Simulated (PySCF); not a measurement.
C2H9AlN, charge +1, singlet, geometry from GFN2-xTB (such geometries of metal compounds can be far from the true shape); TPSS/6-31G (PySCF).

Starting point, a job that works:

PySCF was given this input:
```python
from pyscf import gto, scf, dft

mol = gto.Mole()
mol.atom = '''
    Al    0.00934133    0.34680538    0.08751643
    C     1.48121298    0.98782528   -1.04474533
    H     2.44737721    0.56179644   -0.74388323
    H     1.59141804    2.07757082   -1.00323139
    H     1.32872680    0.72191018   -2.09966435
    C    -1.44831118    0.43985465    1.40139917
    H    -2.38206330    0.01906165    1.00402277
    H    -1.66697597    1.46985825    1.70580124
    H    -1.21230694   -0.11574837    2.31847689
    N    -0.03813516   -1.66758792   -0.41638179
    H    -0.70643767   -1.85715792   -1.16634600
    H    -0.31685668   -2.26254855    0.36733338
    H     0.86521673   -2.01617663   -0.74547325
'''
mol.basis = '6-31g'
mol.charge = 1
mol.verbose = 4
mol.build()

mf = dft.RKS(mol)
mf.xc = 'tpss'
mf.kernel()
```

It converges to -378.61176 Eh.

Edit:
```diff
 mf = dft.RKS(mol)
-mf.xc = 'tpss'
+mf.xc = 'tpss,'
 mf.kernel()
```

### Question
What happens when this is run?

### Answer
A comma was put behind the name, which keeps the exchange part alone. The run ends without an error, but with the wrong result: -377.27629 Eh against -378.61176 Eh for the correct input (838.0 kcal/mol). Signs: functional in use tpss, in place of tpss.

Edit:
```diff
 mf = dft.RKS(mol)
-mf.xc = 'tpss'
+mf.xc = 'tpss,lyp'
 mf.kernel()
```

### Question
What happens when this is run?

### Answer
The correlation part of another functional was typed. The run ends without an error, but with the wrong result: -378.64386 Eh against -378.61176 Eh for the correct input (-20.15 kcal/mol). Signs: functional in use tpss,lyp in place of tpss.
